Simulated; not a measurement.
# Counterpoise correction, worked out

The pair of Li⁺ (SMILES [Li+], atom 1) and CHF$_{3}$ (SMILES FC(F)F, atoms 2–6), both closed shells, in one local arrangement (a lower one may exist), relaxed at PBE0-D4/def2-TZVP:

```csv
atom,x (Å),y (Å),z (Å)
Li1,0.2243,-0.4346,-2.0082
F2,-0.6955,0.6650,-0.5881
C3,-0.0819,0.0836,0.4903
F4,0.6291,-0.9311,-0.0950
F5,0.7432,0.9298,1.0131
H6,-0.8191,-0.3128,1.1878
```

Computed with an electronic-structure code (basis: def2-TZVPPD); correlated methods freeze the cores. The outer core shell of Li, Na, Mg and K is correlated.

MP2 total energies in eV:

| system | geometry | basis functions | energy |
| --- | --- | --- | --- |
| pair | pair | all | -9391.59869 |
| Li⁺ | as in the pair | all (partner as ghosts) | -197.73117 |
| CHF$_{3}$ | as in the pair | all (partner as ghosts) | -9192.97820 |
| Li⁺ | as in the pair | its own | -197.72650 |
| CHF$_{3}$ | as in the pair | its own | -9192.96603 |
| Li⁺ | free (PBE0-D4 minimum) | its own | -197.72650 |
| CHF$_{3}$ | free (PBE0-D4 minimum) | its own | -9193.08404 |

Task: Work out the interaction energy with and without the counterpoise correction, the superposition error, and the binding energy from the relaxed fragments.

Result: Without correction: -9391.59869 − (-197.72650) − (-9192.96603) = -0.90616 eV.
With correction (each fragment in the whole basis): -9391.59869 − (-197.73117) − (-9192.97820) = -0.88932 eV = -20.51 kcal/mol.
The superposition error is the difference, 0.01684 eV, 2 % of the uncorrected value: each fragment borrows its partner's functions.
Deformation from the free shapes: 0.00000 eV for Li⁺ and 0.11801 eV for CHF$_{3}$.
Binding energy from relaxed fragments: -0.88932 + 0.00000 + 0.11801 = -0.77131 eV = -17.79 kcal/mol (electronic, without zero-point energy; negative means bound). For comparison, the corrected interaction energy by CCSD(T) at an estimated basis limit (MP2 extrapolated from triple and quadruple zeta, plus CCSD(T) − MP2 in triple zeta) is -0.928 eV.

T1 diagnostic: at most 0.013.

For scale, one of the runs: CCSD(T)/def2-TZVPPD, 196 basis functions, launched by `dft run in.yaml --threads 4 --pin off --events-out ev --progress --plain --max-ram 9574MiB`. Time: 47 s of wall clock on 4 CPU threads of an Arm Neoverse V2; the host was shared. Peak host memory: 2.6 GiB.
